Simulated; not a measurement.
Problem. Species: Ra2+. Configuration: [Hg] 6p5 7d1 (not the ground configuration). Method: non-relativistic Kohn-Sham, PBE, spin-unpolarised, spherical densities, point nucleus; relativity is left out, which matters for an element this heavy; computed with a radial shooting solver on a logarithmic mesh with Libxc functionals. Some entries of the table are withheld. Estimate them.

| orbital | occ. | eigenvalue (eV) | <1/r> (bohr^-1) |
|---|---|---|---|
| 1s | 2 | (1) | 87.44 |
| 2s | 2 | -15729.88 | 20.69 |
| 2p | 6 | -15192.65 | 20.73 |
| 3s | 2 | (2) | 8.109 |
| 3p | 6 | -3641.537 | 8.070 |
| 3d | 10 | -3156.203 | 8.016 |
| 4s | 2 | -959.3071 | 3.633 |
| 4p | 6 | -841.6260 | 3.553 |
| 4d | 10 | -623.0065 | 3.393 |
| 4f | 14 | -322.4429 | 3.132 |
| 5s | 2 | -212.7945 | 1.640 |
| 5p | 6 | -169.3472 | 1.547 |
| 5d | 10 | -94.9216 | 1.334 |
| 6s | 2 | -45.5020 | 0.6970 |
| 6p | 5 | -33.6954 | 0.6190 |
| 7d | 1 | -7.2428 | 0.1958 |

Solution. 
(1) 1s eigenvalue (eV): -91580.73
(2) 3s eigenvalue (eV): -3901.434

Run time: the calculation behind this took 0.15 s of wall time on one thread (processor not recorded).
